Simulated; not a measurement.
## Cost against result

The pair of CO (SMILES [C-]#[O+], atoms 1–2) and BF3 (SMILES FB(F)F, atoms 3–6), both closed shells, in one local arrangement (a lower one may exist), relaxed at PBE0-D4/def2-TZVP:

```
atom    x (Å)    y (Å)    z (Å)
  C1  -0.3371  -0.2187  -2.8206
  O2  -0.2029  -0.1326  -1.7078
  F3  -0.7727  -0.8411   1.3148
  B4   0.1341   0.0873   1.1250
  F5  -0.2194   1.3496   1.0787
  F6   1.3979  -0.2444   1.0099
```

Interaction energies are counterpoise-corrected; the time is that of the whole pair.

Basis: as named in each row; cores frozen in the correlated methods. B3LYP uses VWN-RPA correlation. Extrapolation: Hartree–Fock as exp(−7.88 √X), correlation as X^−2.97.

Times are rough, for one single point on 4 threads of a shared host (Intel Xeon Platinum 8488C).

The estimate by CCSD(T) at an estimated basis limit (MP2 extrapolated from triple and quadruple zeta, plus CCSD(T) − MP2 in triple zeta) is -0.063 eV.

| method | basis | time (s) | interaction energy (eV) | method less estimate |
| --- | --- | --- | --- | --- |
| HF | STO-3G | under 1 | -0.046 | 0.017 |
| PBE-D4 | STO-3G | under 1 | -0.047 | 0.016 |
| SPW92 | def2-SVP | under 1 | -0.078 | -0.015 |
| PBE-D4 | def2-SVP | under 1 | -0.057 | 0.005 |
| B3LYP-D4 | 6-31G | under 1 | -0.117 | -0.055 |
| PBE0-D4 | def2-SVP | under 1 | -0.065 | -0.002 |
| PBE-D4 | def2-TZVPPD | 1 | -0.059 | 0.004 |
| revPBE-D4 | def2-TZVPPD | 1 | -0.056 | 0.007 |
| BLYP-D4 | def2-TZVPPD | 1 | -0.056 | 0.006 |
| wB97M-V | def2-SVP | 1 | -0.069 | -0.006 |
| B3LYP-D4 | def2-TZVPPD | 2 | -0.067 | -0.004 |
| r2SCAN-D4 | def2-TZVPPD | 2 | -0.067 | -0.004 |
| PBE0-D4 | def2-TZVPPD | 2 | -0.063 | 0.000 |
| HSE06-D4 | def2-TZVPPD | 2 | -0.062 | 0.001 |
| CCSD(T) | def2-SVP | 2 | -0.037 | 0.025 |
| B97M-V | def2-TZVPPD | 3 | -0.066 | -0.003 |
| B2PLYP | def2-TZVPPD | 3 | -0.033 | 0.029 |
| wB97M-V | def2-TZVPPD | 3 | -0.065 | -0.002 |
| wB97X-V | def2-TZVPPD | 4 | -0.066 | -0.004 |
| MP2 | def2-QZVPPD | 10 | -0.048 | 0.015 |
| CCSD(T) | def2-TZVPPD | 81 | -0.056 | 0.007 |

T1 diagnostic: at most 0.020.
